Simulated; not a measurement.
Molecule: RuO₃, net charge 0, triplet state. SMILES: [O]=[Ru](=[O])=[O]
Geometry: optimised at B3LYP-D3(BJ)/def2-TZVP.

Wanted: vertical singlet-triplet gap (E(singlet) - E(triplet); the singlet is one closed-shell determinant, which may describe it poorly; each state is the SCF solution reached for its spin; the UHF <S^2> is 2.98 for the triplet (pure: 2.00); for the singlet the Hartree-Fock reference is unstable and T1 is 0.036; for the triplet T1 is 0.103), in kJ/mol. Conventions: valence correlation only, UHF/UKS for unpaired electrons, spin-orbit terms neglected. The frozen core is the preceding noble-gas configuration, with the filled d and f shells of earlier blocks. Past Kr the def2 sets carry scalar-relativistic core potentials. Basis-set limits of correlation are two-point, X^-3; Hartree-Fock from the larger set. [CCSD(T)-MP2]/basis is that difference in the basis named.

```json
[
 {"level": "HF/def2-SVPD", "program": "unnamed code", "vertical singlet-triplet gap (kJ/mol)": "286.0"},
 {"level": "HF/def2-TZVPPD", "program": "unnamed code", "vertical singlet-triplet gap (kJ/mol)": "270.3"},
 {"level": "HF/def2-QZVPPD", "program": "unnamed code", "vertical singlet-triplet gap (kJ/mol)": "…"},
 {"level": "r2SCAN/def2-TZVPD", "program": "unnamed code", "vertical singlet-triplet gap (kJ/mol)": "-40.1"},
 {"level": "PBE0/def2-TZVPD", "program": "unnamed code", "vertical singlet-triplet gap (kJ/mol)": "-29.1"},
 {"level": "RI-MP2/CBS(def2-TZVPPD,def2-QZVPPD)", "program": "unnamed code", "vertical singlet-triplet gap (kJ/mol)": "…"},
 {"level": "RI-MP2/CBS(def2-TZVPPD,def2-QZVPPD)+[CCSD(T)-MP2]/def2-SVPD", "program": "unnamed code", "vertical singlet-triplet gap (kJ/mol)": "-84.2"}
]
```

Task: Fill in the missing entries.

Result: 
- HF/def2-QZVPPD, vertical singlet-triplet gap (kJ/mol): 266.5
- RI-MP2/CBS(def2-TZVPPD,def2-QZVPPD), vertical singlet-triplet gap (kJ/mol): -574.0
